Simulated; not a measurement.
Results of a calculation; reference values are marked as such.
In I, 49 electrons, occupied as [Kr] 4d10 5s2 5p1 (the NIST ground configuration).

Code: a radial shooting solver on a logarithmic mesh with Libxc functionals. Model: Dirac Kohn-Sham, BLYP, spin-unpolarised, spherical densities, point nucleus; open shells fill j = l - 1/2 first.

Energy parts (eV):
part                       energy
total                 -160107.360
kinetic                168248.848
electron-nucleus      -388537.285
Hartree                 64549.566
exchange-correlation    -4368.488

Orbitals (lengths in bohr, moments of r in powers of bohr; r(max) is where P^2 peaks; r(90%) holds 90 % of the orbital's charge):
orbital  occ.  eigenvalue (eV)     <r^2>   r(max)  r(90%)   <1/r>
1s1/2       2        -27740.94  0.001194  0.01921  0.0534   51.86
2s1/2       2        -4152.211   0.01941   0.1087   0.198   12.00
2p1/2       2        -3872.457   0.01445  0.08382   0.178   11.98
2p3/2       4        -3661.472   0.01576  0.08826   0.185   11.19
3s1/2       2        -787.4325    0.1390   0.3157   0.513   4.226
3p1/2       2        -674.5478    0.1340   0.3020   0.511   4.134
3p3/2       4        -636.4479    0.1427   0.3122   0.527   3.941
3d3/2       4        -436.6973    0.1236   0.2564   0.509   3.785
3d5/2       6        -428.8900    0.1262   0.2593   0.514   3.735
4s1/2       2        -119.1717    0.8140   0.7697    1.23   1.645
4p1/2       2         -82.2909    0.9292   0.7989    1.33   1.525
4p3/2       4         -75.6097    0.9937   0.8237    1.37   1.463
4d3/2       4         -18.7590     1.661   0.9250    1.85   1.147
4d5/2       6         -17.8981     1.713   0.9352    1.88   1.129
5s1/2       2          -8.0415     7.865    2.153    3.93  0.4936
5p1/2       1          -2.5849     15.87    2.770    5.75  0.3541
5p3/2       0          -2.2894     17.65    2.912    6.07  0.3350

The highest occupied level is 5p1/2 at -2.585 eV. For comparison, the ionisation energy in NIST's Atomic Spectra Database is 5.786 eV (measured). In exact Kohn-Sham theory the highest level is minus the ionisation energy, but local and semilocal functionals leave it too shallow, through self-interaction and a potential that decays too fast; potentials with the right tail come closer. The density falls to 0.001 e/bohr^3 at r = 4.62 bohr. Summed over all electrons, <r^2> = 58.48 bohr^2, which gives a Langevin (diamagnetic) susceptibility term of -46.3 x 10^-6 cm^3/mol.

Run on one thread of a shared host, so times are rough (Intel(R) Xeon(R) Platinum 8488C): 0.14 s of CPU time, 0.15 s wall, 13 iterations on 2725 mesh points.

Beside tabulated values, note that spin-unpolarised runs miss the spin-polarisation part of the exchange energy of open shells.
